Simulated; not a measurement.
Program: an electronic-structure code. Geometries: PBE0-D4/def2-TZVP. ΔE: electronic, gas phase. CCSD(T)/CBS adds triple-zeta CCSD(T) − MP2 to the extrapolated MP2 energy (def2 sets, frozen cores). This one scheme is used for every species. Functionals use def2-TZVPP. B3LYP here is the variant with VWN-RPA as its local correlation; programs differ in this. HSE06 is defined as in plane-wave codes. Each species was taken in one conformer, which may not be the lowest.

Reaction (ligand exchange at the Si–F bond): `F[SiH2]F` + CH₃NH₂ → `CN[SiH2]F` + H–F

`F[SiH2]F`:

Z-matrix (Å, degrees):
```
Si
F 1 1.586
F 1 1.586 2 108.0
H 1 1.474 2 108.5 3 117.4
H 1 1.474 2 108.5 3 -117.4
```

CH₃NH₂:

```xyz
7

C    -0.202    0.394   -0.356
N     0.000   -0.689    0.592
H     0.714    0.892   -0.705
H    -0.843    1.155    0.095
H    -0.729    0.013   -1.234
H     0.478   -0.355    1.419
H     0.584   -1.411    0.189
```

`CN[SiH2]F`:

Z-matrix (Å, degrees):
```
C
N 1 1.449
H 1 1.096 2 112.9
H 1 1.094 2 111.2 3 122.0
H 1 1.092 2 109.4 3 -119.7
Si 2 1.693 1 125.5 3 98.3
H 2 1.007 1 113.9 3 -65.7
F 6 1.606 2 114.8 1 -76.1
H 6 1.481 2 108.5 1 41.1
H 6 1.480 2 108.0 1 165.7
```

H–F:

Z-matrix (Å, degrees):
```
F
H 1 0.920
```

CCSD(T)/CBS gives +0.77 eV.

Another level gave +0.73 eV. Which?
A. LDA (SPW92)/def2-TZVPP
B. r2SCAN0/def2-TZVPP
C. HSE06-D4/def2-TZVPP
D. B3LYP/def2-TZVPP

C. HSE06-D4 0.73, r2SCAN0 0.82, LDA (SPW92) 0.67, B3LYP 0.88 eV.

Largest T1 diagnostic among the species: 0.012.

The D4 term adds −0.09 eV with B3LYP and −0.05 eV with PBE0; it sums over pairs of atoms, weighted by their polarisabilities, and B3LYP, whose exchange is more repulsive, gets the larger term. In def2-TZVPP, CCSD(T) changes the Hartree–Fock value by −0.19 eV (the triples alone add −0.03 eV) and MP2 changes it by −0.21 eV.

CCSD(T)/CBS has its own doubt, a few kJ/mol and more with outer-core shells, so smaller differences from it don't rank the levels.

Wall-clock times of runs on species here (2 to 10 atoms): PBE0-D4/def2-TZVPP single point (4 runs), 0.15 to 3.2 s each on 2 to 4 threads; PBE0-D4/def2-TZVP relaxation (4 runs), 0.76 to 42 s each on 2 to 4 threads; CCSD(T)/def2-TZVPP single point (4 runs), 0.25 to 12 s each on 2 to 4 threads, plus one NVIDIA H100 GPU for one of the runs; PBE0-D4/def2-TZVP vibrational analysis (4 runs), 1.2 s to 3.2 min each on 2 to 4 threads. They ran on AMD EPYC 7R13 or Arm Neoverse V2 (where recorded). Some hosts and some GPUs were shared with other jobs. The program was a development build.
